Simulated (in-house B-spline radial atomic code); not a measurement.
Successive ionisation energies of berkelium; each step leads to the configuration of the next row (after the last: [Kr] 4d2). NIST's values go from ground level to ground level; the uncertainty of those that are theory runs from under 0.1 % in few-electron ions to several per cent in heavy many-electron ones. Computed with a B-spline radial code for spherical atoms: non-relativistic Hartree-Fock, average of the configuration, point nuclei.

This level leaves out relativity, spin-orbit splitting included, which matters for heavy ions.

| ion | configuration | ionisation energy (eV) | tabulated value (eV) | tabulated kind | computed minus tabulated (eV) | highest orbital | largest mean radius (bohr) |
| --- | --- | --- | --- | --- | --- | --- | --- |
| Bk52+ | [Kr] 4d9 | 3171.1 | 3154 | tabulated theory | 17 | 4d | 0.3141 |
| Bk53+ | [Kr] 4d8 | 3247.9 | 3232 | tabulated theory | 16 | 4d | 0.31296 |
| Bk54+ | [Kr] 4d7 | 3325.4 | 3315 | tabulated theory | 10 | 4d | 0.31183 |
| Bk55+ | [Kr] 4d6 | ? | ? | tabulated theory | ? | ? | ? |
| Bk56+ | [Kr] 4d5 | ? | ? | tabulated theory | ? | ? | ? |
| Bk57+ | [Kr] 4d4 | 3561.3 | 3630 | tabulated theory | -69 | 4d | 0.30847 |
| Bk58+ | [Kr] 4d3 | 3641.1 | 3709 | tabulated theory | -68 | 4d | 0.30736 |

(1) Fill in the row of Bk55+.

(2) Fill in the row of Bk56+.

Answers

(1) ionisation energy (eV): 3403.4; tabulated value (eV): 3393; computed minus tabulated (eV): 10; highest orbital: 4d; largest mean radius (bohr): 0.3107.

(2) ionisation energy (eV): 3482.1; tabulated value (eV): 3469; computed minus tabulated (eV): 13; highest orbital: 4d; largest mean radius (bohr): 0.30958.

Run times: 8 timed runs behind this took 0.04 to 0.09 s of wall time each (median 0.07 s), on one thread (processor not recorded).
